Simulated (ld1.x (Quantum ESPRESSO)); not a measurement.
Scattering properties, TM potential for promethium

```
Element                 : promethium
Generator               : ld1.x (Quantum ESPRESSO) 7.5
Type                    : norm-conserving Troullier–Martins (Kleinman–Bylander form)
Functional              : LDA (PZ)
Relativity              : fully relativistic
Frozen core             : [Kr] 4d10
Valence charge          : 15
Reference configuration : 4f5 5s2 5p6 5d0 6s2 6p0
Partial waves           : 5p (bound): rc 2.00 bohr; 5d (bound, empty): rc 2.95 bohr; 4f (bound): rc 1.40 bohr; 5s (bound): rc 1.75 bohr
Local potential         : the s channel
Core correction         : a·sin(br)/r model core inside 1.45 bohr
```

Open shells are filled in proportion to 2j + 1 (rel_dist='average').

Occupied shells without a wave of their own: 6s. They enter only through the test configuration that unscreens the potential, and ld1.x also counts them in the model core charge.

The phase is arctan(r·u′/u) with u = r·R(r), unwrapped; energies in Ry, scanned from -5 to 5 Ry. A pole is an energy at which the radial function vanishes at the test radius. The pseudo phase is shifted by a multiple of π to meet the all-electron one at the reference energy, and phase errors are pseudo minus all-electron; the curves can meet again beyond the range given. Levels narrower than the energy grid can be missing from the lists of poles.

For each channel, where are the poles, and over which energies does the pseudopotential scatter like the atom?

```
channel  radius (bohr)  reference energy (Ry)  poles, all-electron  poles, pseudo  unbroken range about the reference energy with phases within 0.05 rad  phase error 1 Ry above the reference energy (rad)
      s           3.18                  -3.08          -3.04, 2.04    -3.04, 1.79                                                             below -0.4                                             -0.001
   p1/2           3.18                  -1.84          -1.74, 2.97    -1.74, 3.15                                                              below 0.4                                             +0.001
   p3/2           3.18                  -1.60          -1.46, 3.27    -1.46, 3.11                                                              below 0.6                                             -0.001
   d3/2           3.18                  -0.15                 0.50           0.50                                                              below 2.3                                             -0.001
   d5/2           3.18                  -0.14                 0.55           0.55                                                              below 2.3                                             -0.001
   f5/2           3.18                  -0.19          -0.16, 2.98    -0.16, 3.08                                                              below 1.3                                             +0.007
   f7/2           3.18                  -0.16          -0.12, 2.99    -0.12, 3.09                                                              below 1.3                                             +0.008
```

A Bessel basis up to 400 Ry misses an occupied level by 0.29 Ry, so cutoffs and ghosts were not judged. ld1.x takes every shell without a wave as core, so the model core holds the 6s electrons as well and exchange and correlation see them twice. This cancels in the reference configuration, but the file is broken for other ones, and its errors say nothing about a proper core correction.

Phases in the p1/2 channel:

| E (Ry) | all-electron | pseudo |
| --- | --- | --- |
| -5.00 | 1.419 | 1.419 |
| -4.74 | 1.414 | 1.414 |
| -4.48 | 1.409 | 1.409 |
| -4.22 | 1.402 | 1.402 |
| -3.96 | 1.395 | 1.395 |
| -3.70 | 1.387 | 1.387 |
| -3.44 | 1.377 | 1.377 |
| -3.18 | 1.364 | 1.364 |
| -2.92 | 1.348 | 1.348 |
| -2.66 | 1.324 | 1.324 |
| -2.40 | 1.283 | 1.283 |
| -2.14 | 1.166 | 1.166 |
| -1.88 | -1.016 | -1.016 |
| -1.62 | -1.670 | -1.670 |
| -1.36 | -1.754 | -1.754 |
| -1.10 | -1.804 | -1.803 |
| -0.84 | -1.849 | -1.848 |
| -0.58 | -1.903 | -1.900 |
| -0.32 | -1.975 | -1.970 |
| -0.06 | -2.085 | -2.077 |
| 0.20 | -2.281 | -2.261 |
| 0.46 | -2.682 | -2.628 |
| 0.72 | -3.396 | -3.304 |
| 0.98 | -3.994 | -3.929 |
| 1.24 | -4.289 | -4.250 |
| 1.50 | -4.440 | -4.414 |
| 1.76 | -4.530 | -4.510 |
| 2.02 | -4.590 | -4.573 |
| 2.28 | -4.634 | -4.618 |
| 2.54 | -4.668 | -4.653 |
| 2.80 | -4.696 | -4.681 |
| 3.06 | -4.721 | -4.705 |
| 3.32 | -4.743 | -4.726 |
| 3.58 | -4.765 | -4.746 |
| 3.84 | -4.787 | -4.765 |
| 4.10 | -4.810 | -4.784 |
| 4.36 | -4.836 | -4.804 |
| 4.62 | -4.868 | -4.826 |
| 4.88 | -4.908 | -4.851 |

The calculation behind this took 3.4 s on one thread (processor not recorded).
